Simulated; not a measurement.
A structure relaxed at r2SCAN-D4/def2-SVP, charge 2, singlet:

```xyz
27

Co    0.119   -1.165    0.420
O    -0.246   -0.626    2.229
H    -1.152   -0.771    2.559
H     0.021    0.272    2.496
O     0.497   -1.832   -1.342
H     1.433   -1.989   -1.565
H     0.091   -1.369   -2.098
O     1.347    0.182    0.270
C     1.088    1.361   -0.207
C     2.267    2.274   -0.286
C    -0.180    1.771   -0.642
C    -1.324    0.963   -0.631
C    -2.651    1.489   -1.069
O    -1.338   -0.273   -0.233
H     1.970    3.313   -0.090
H     3.059    1.962    0.406
H     2.674    2.238   -1.313
H    -0.283    2.792   -1.013
H    -2.533    2.240   -1.862
H    -3.133    1.989   -0.210
H    -3.311    0.677   -1.400
O    -1.123   -2.671    0.718
H    -0.867   -3.554    0.394
H    -2.005   -2.496    0.337
O     1.628   -2.267    1.060
H     1.513   -2.773    1.885
H     2.438   -1.737    1.185
```

Q: Give its formula, name or SMILES and point group.

A: [Co(H2O)4(acac)]2+ (C₅H₁₅CoO₆²⁺). Point group C2 (tolerance 0.1 Å).

Q: Summarise the bond lengths by kind (pairs closer than 1.2 times the sum of covalent radii, bridged metal pairs left out).

A: 6 × Co–O 1.83 to 1.97 Å; 4 × C–C 1.40 to 1.49 Å; 2 × C–O 1.30 Å; 8 × H–O 0.97 to 0.98 Å; 7 × C–H 1.09 to 1.10 Å. The metal has 6 neighbours: O 1.92 Å, O 1.92 Å, O 1.83 Å, O 1.83 Å, O 1.97 Å, O 1.97 Å.

The restricted singlet is unstable towards broken spin symmetry in Hartree–Fock (as tested in another run); at r2SCAN-D4/def2-SVP this wasn't settled. At PBE0-D4/def2-TZVP a quintet of charge 2 lies 0.44 eV below the restricted singlet, each at its own geometry.

Timing: the r2SCAN-D4/def2-SVP relaxation behind this (27 atoms in its input) took 76 s of wall time on one NVIDIA H100 GPU, with 2 threads of AMD EPYC 7R13. Launch command: `dft run in.yaml --threads 2 --pin off --events-out ev --progress --plain --max-ram 32768MiB --backend cuda --devices 0, --max-vram 18GiB`. The host and GPU were shared, and the program was a development build.
